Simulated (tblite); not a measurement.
Level: GFN2-xTB in tblite, geometry and Hessian alike; calculated harmonic values, unscaled, isolated species. The method is semi-empirical: single wavenumbers can be off by several per cent or more. Modes of hydrogen on silicon can be 10 to 20 % off. One conformer each. Open shells enter through the occupations alone, without spin polarisation, and single modes of such species can be off by tens of per cent. Thermal functions are those of the rigid rotor and harmonic oscillator, without mixing of conformers.

Task: Order these by their ideal-gas entropy at 200 K and 1 bar, highest first (J/(mol K)).
A. `C=C1C=C(O[SiH3])/C1=C\SC`
B. `FC(F)(F)[C@H]1C=CC[N]1` [radical]
C. `C=C/P=C\C(F)(F)F`
D. `CCc1[p-]cpc1OC`
E. `C[C@@H]1CC[C@](F)(Cl)COC1`

Result: A (415.0), D (366.1), E (353.1), C (345.3), B (333.2).

```tsv
SMILES	atoms	mass (u)	symmetry number	modes under 300 cm⁻¹	ZPE (kJ/mol)	S translation (J/(mol K))	S rotation	S vibration	S spin	S	Cp
C=C1C=C(O[SiH3])/C1=C\SC	20	170.02	1	10	369.4	164.6	126.1	124.3	0.0	415.0	148.2
CCc1[p-]cpc1OC	18	159.01	1	9	356.0	163.8	120.4	81.9	0.0	366.1	124.1
C[C@@H]1CC[C@](F)(Cl)COC1	22	166.06	1	7	475.8	164.3	120.6	68.1	0.0	353.1	122.5
C=C/P=C\C(F)(F)F	12	140.00	1	5	185.9	162.2	115.3	67.8	0.0	345.3	103.7
FC(F)(F)[C@H]1C=CC[N]1	14	136.04	1	4	241.5	161.8	114.5	51.2	5.8	333.2	94.2
```

Entropies and Cp are for 200 K and 1 bar.

Run times: of two of the runs behind this (GFN2-xTB harmonic vibrations; inputs of 14 to 20 atoms), the shorter took 1 s of wall time and the longer 1.2 s, on one thread of AMD EPYC or Arm Neoverse V1. The hosts were shared with other jobs.
